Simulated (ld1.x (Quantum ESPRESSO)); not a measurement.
PBE PAW dataset for cadmium (Cd), non-relativistic all-electron reference.

ld1.x (Quantum ESPRESSO) 7.5 was run on this input:

```
&input
   title='Cd', zed=48., rel=0, dft='PBE', iswitch=3,
   config='[Kr] 4d10 5s1 5p0',
   nld=3, rlderiv=1.95, eminld=-10.0, emaxld=5.0, deld=0.04
 /
 &inputp
   pseudotype=3, lpaw=.true., tm=.true., lloc=-2, rcloc=1.15,
   nlcc=.true., new_core_ps=.true., rcore=1.50,
   which_augfun='PSQ', rmatch_augfun_nc=.true.,
   file_pseudopw='Cd.UPF', file_wfcaegen='ae.wfc', file_wfcncgen='nc.wfc', file_beta='beta', file_chi='chi', file_wfcusgen='us.wfc'
 /
6
4S  1  0   2.00   0.00  1.35  1.70  0.0
5S  2  0   1.00   0.00  1.35  1.70  0.0
4P  2  1   6.00   0.00  1.60  1.80  0.0
5P  3  1   0.00   0.00  1.60  1.80  0.0
4D  3  2  10.00   0.00  1.20  1.50  0.0
4D  3  2   0.00  -0.60  1.20  1.50  0.0
 &test
   configts(1)='4s2 4p6 4d10 5s1 5p0'
 /
```

Command:

```bash
ld1.x < Cd.in > Cd.out
```

Output (shortened: banner, matrices, multipoles, cross overlaps and the repeated all-electron block are left out):

```
[... start of the log left out ...]
     s(5S/5S) =  1.000000  <r> =   2.7601  <r2> =    8.6732  r(max) =   2.3194
     s(5P/5P) =  1.000000  <r> =   3.5063  <r2> =   14.1062  r(max) =   2.9046

     ------------------------ End of All-electron run ------------------------

     --------------------- Generating PAW atomic setup --------------------

      Generating local potential from pseudized AE potential:
      Matching radius rcloc =   1.1500
      Enforcing V''(0)=0 (lloc=-2)

      Local pseudo, rcloc= 1.137 Estimated cut-off energy=    24.66 Ry

      Computing core charge for nlcc:

       r > 1.52 : true rho core
      Core charge pseudized with two Bessel functions
      Integrated core pseudo-charge :   0.02
      Wfc-us  4S rcutus= 1.697  Estimated cut-off energy=    19.83 Ry
      Wfc-us  5S rcutus= 1.697  Estimated cut-off energy=    40.47 Ry
      Wfc-us  4P rcutus= 1.784  Estimated cut-off energy=    27.51 Ry
      Wfc-us  5P rcutus= 1.784  Estimated cut-off energy=    51.62 Ry
      Wfc-us  4D rcutus= 1.498  Estimated cut-off energy=    51.83 Ry
      Wfc-us  4D rcutus= 1.498  Estimated cut-off energy=    56.94 Ry

     Required augmentation: PSQ   radius:    1.800000

     Q pseudized with Bessel functions
     Expected ecutrho=     296.7071 due to l1=  2   l2=  2

 %%%%%%%%%%%%%%%%%%%%%%%%%%%%%%%%%%%%%%%%%%%%%%%%%%%%%%%%%%%%%%%%%%%%%%%%%%%%%%
     Error in routine new_paw_hamiltonian (1):
     negative rho
 %%%%%%%%%%%%%%%%%%%%%%%%%%%%%%%%%%%%%%%%%%%%%%%%%%%%%%%%%%%%%%%%%%%%%%%%%%%%%%

     stopping ...
```

The run stopped because the spherical valence density built from the smooth waves and the augmentation charge turned negative at some radius.

The run took about 0.12 s on one core of a shared server CPU.
